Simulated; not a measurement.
Results of a calculation; reference values are marked as such.
All-electron atom: Pr+ in [Xe] 4f3 6s1. Level of theory: Dirac Kohn-Sham, LDA (Slater exchange, Perdew-Wang correlation), spin-unpolarised, spherical densities, finite nucleus; open shells fill j = l - 1/2 first; Fermi nuclear charge, rms radius 4.8919 fm (a radial shooting solver on a logarithmic mesh with Libxc functionals).

Unscreened Slater integrals over Kohn-Sham orbitals (hartree). Large and small components are both included. Empty in this configuration: 4f7/2.

\begin{tabular}{lr}
integral & value \\ \hline
F0(4f5/2,4f5/2) & 0.82079 \\
F2(4f5/2,4f5/2) & 0.36948 \\
F4(4f5/2,4f5/2) & 0.22806 \\
F0(4f5/2,6s1/2) & 0.28665 \\
G3(4f5/2,6s1/2) & 0.015577 \\
F0(4f5/2,5p3/2) & 0.58070 \\
F2(4f5/2,5p3/2) & 0.21695 \\
G2(4f5/2,5p3/2) & 0.13366 \\
G4(4f5/2,5p3/2) & 0.098703 \\
F0(4f5/2,5p1/2) & 0.60382 \\
G2(4f5/2,5p1/2) & 0.14795 \\
F0(4f5/2,4f7/2) & 0.81441 \\
F2(4f5/2,4f7/2) & 0.36611 \\
F4(4f5/2,4f7/2) & 0.22589 \\
G2(4f5/2,4f7/2) & 0.36560 \\
G4(4f5/2,4f7/2) & 0.22559 \\
G6(4f5/2,4f7/2) & 0.16126 \\
F0(6s1/2,6s1/2) & 0.22326 \\
F0(6s1/2,5p3/2) & 0.27538 \\
G1(6s1/2,5p3/2) & 0.023778 \\
F0(6s1/2,5p1/2) & 0.27704 \\
G1(6s1/2,5p1/2) & 0.020440 \\
F0(6s1/2,4f7/2) & 0.28624 \\
G3(6s1/2,4f7/2) & 0.016107 \\
F0(5p3/2,5p3/2) & 0.50240 \\
F2(5p3/2,5p3/2) & 0.26957 \\
F0(5p3/2,5p1/2) & 0.51505 \\
G2(5p3/2,5p1/2) & 0.27439 \\
F0(5p3/2,4f7/2) & 0.57821 \\
F2(5p3/2,4f7/2) & 0.21755 \\
G2(5p3/2,4f7/2) & 0.13549 \\
G4(5p3/2,4f7/2) & 0.099792 \\
F0(5p1/2,5p1/2) & 0.52900 \\
F0(5p1/2,4f7/2) & 0.60108 \\
G4(5p1/2,4f7/2) & 0.10959 \\
F0(4f7/2,4f7/2) & 0.80814 \\
F2(4f7/2,4f7/2) & 0.36283 \\
F4(4f7/2,4f7/2) & 0.22379 \\
F6(4f7/2,4f7/2) & 0.15995 \\
\end{tabular}

Run time: the run behind this needed 0.21 s on one thread of Arm Neoverse N1. The host was shared with other jobs, which can slow a run.
